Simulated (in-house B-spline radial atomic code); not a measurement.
**At IV (At3+): [Xe] (4f5/2)6 (4f7/2)7 (5d3/2)4 (5d5/2)5 6s2 6p4 (with a hole in an inner shell)**

Computed with a radial B-spline atomic code at the basis-set limit: Dirac-Kohn-Sham PBE0, spherical fractional occupations, Fermi nucleus of rms radius 5.53912 fm.

Screening seen three ways: the hydrogenic charge with the same mean radius, Z_r = [3n² - l(l+1)]/(2<r>), the one with the same energy, Z_e = n√(-2ε), and Slater's rules. Values are occupation-weighted means over j. An effective charge above Z reflects the relativistic contraction of the inner shells.

```json
{"shell": "1s", "electrons": "2", "ε (eV)": "-95911", "<r> (bohr)": "0.01529", "Z_r": "98.10", "Z_e": "83.96", "Slater": "84.70"}
{"shell": "2s", "electrons": "2", "ε (eV)": "-17468", "<r> (bohr)": "0.06359", "Z_r": "94.35", "Z_e": "71.66", "Slater": "80.85"}
{"shell": "2p", "electrons": "6", "ε (eV)": "-15066", "<r> (bohr)": "0.05817", "Z_r": "85.95", "Z_e": "66.55", "Slater": "80.85"}
{"shell": "3s", "electrons": "2", "ε (eV)": "-4331.1", "<r> (bohr)": "0.1653", "Z_r": "81.69", "Z_e": "53.53", "Slater": "73.75"}
{"shell": "3p", "electrons": "6", "ε (eV)": "-3635.3", "<r> (bohr)": "0.1672", "Z_r": "74.78", "Z_e": "49.04", "Slater": "73.75"}
{"shell": "3d", "electrons": "10", "ε (eV)": "-2869.7", "<r> (bohr)": "0.1528", "Z_r": "68.70", "Z_e": "43.57", "Slater": "63.85"}
{"shell": "4s", "electrons": "2", "ε (eV)": "-1076.8", "<r> (bohr)": "0.3622", "Z_r": "66.27", "Z_e": "35.59", "Slater": "57.25"}
{"shell": "4p", "electrons": "6", "ε (eV)": "-843.92", "<r> (bohr)": "0.3849", "Z_r": "59.75", "Z_e": "31.50", "Slater": "57.25"}
{"shell": "4d", "electrons": "10", "ε (eV)": "-559.94", "<r> (bohr)": "0.4038", "Z_r": "52.00", "Z_e": "25.66", "Slater": "45.85"}
{"shell": "4f", "electrons": "13", "ε (eV)": "-260.98", "<r> (bohr)": "0.4117", "Z_r": "43.72", "Z_e": "17.52", "Slater": "34.80"}
{"shell": "5s", "electrons": "2", "ε (eV)": "-241.7", "<r> (bohr)": "0.7787", "Z_r": "48.16", "Z_e": "21.07", "Slater": "28.20"}
{"shell": "5p", "electrons": "6", "ε (eV)": "-171.06", "<r> (bohr)": "0.8721", "Z_r": "41.85", "Z_e": "17.73", "Slater": "28.20"}
{"shell": "5d", "electrons": "9", "ε (eV)": "-85.052", "<r> (bohr)": "1.062", "Z_r": "32.50", "Z_e": "12.50", "Slater": "15.20"}
{"shell": "6s", "electrons": "2", "ε (eV)": "-54.734", "<r> (bohr)": "1.767", "Z_r": "30.56", "Z_e": "12.03", "Slater": "9.80"}
{"shell": "6p", "electrons": "4", "ε (eV)": "-37", "<r> (bohr)": "2.117", "Z_r": "25.04", "Z_e": "9.89", "Slater": "9.80"}
```

The least bound orbital is 6p3/2 at -35.3 eV, and it is also the most diffuse (<r> = 2.183 bohr). The part-filled 4f shell lies below the filled 6s shell in orbital energy.

For the 1s electron the small component carries 10.6 % of the norm, the zero-frequency Breit interaction raises the level by 388.6 eV, self-energy by 256.1 eV, and vacuum polarisation lowers it by 57.23 eV.

The density falls to 0.001 bohr⁻³ at 3.827 bohr; Σ<r²> = 51.431 bohr² gives, by the non-relativistic formula and without the paramagnetism of open shells, a Langevin diamagnetic susceptibility of -40.73×10⁻⁶ cm³/mol.

Caution: exact exchange at fractional occupations of open shells leaves self-interaction of up to several eV.

Run time: the run behind this took 1.7 s of wall time on one thread (processor not recorded).
